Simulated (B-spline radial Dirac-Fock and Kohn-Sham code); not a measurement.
# What relativity does to the binding energies of U⁴⁵⁺

System: the U⁴⁵⁺ ion, configuration 1s2 2s2 2p6 3s2 3p6 3d10 4s2 4p6 4d10 4f1.

Both columns are ΔSCF binding energies of the configuration average from a radial atomic solver: non-relativistic Hartree-Fock with a point nucleus, and Dirac-Fock with a finite nucleus and the Coulomb interaction alone, averaged over the two j levels with weights 2j+1.

```
shell  Hartree-Fock (eV)  Dirac-Fock (eV)  shift (eV)  shift (%)
   1s           103079.2         118386.1   +15306.99     +14.85
   2s            19690.5          23924.0    +4233.52     +21.50
   2p            19089.2          20558.2    +1469.01      +7.70
   3s             6481.8           7603.0    +1121.16     +17.30
   3p             6193.9           6635.5     +441.53      +7.13
   3d             5666.4           5654.7      -11.71      -0.21
   4s             2903.5           3270.0     +366.52     +12.62
   4p             2767.9           2919.0     +151.13      +5.46
   4d             2520.2           2529.9       +9.66      +0.38
   4f             2230.9           2205.9      -25.00      -1.12
```

Relativity binds 1s, 2s, 2p, 3s, 3p, 4s, 4p, 4d more strongly, among those listed most of all 2s in relative terms, and 3d, 4f more weakly, because the contracted s and p shells screen the nucleus better.

Values without a named source are computed, but for edge energies of neutral atoms, which are taken from tables.
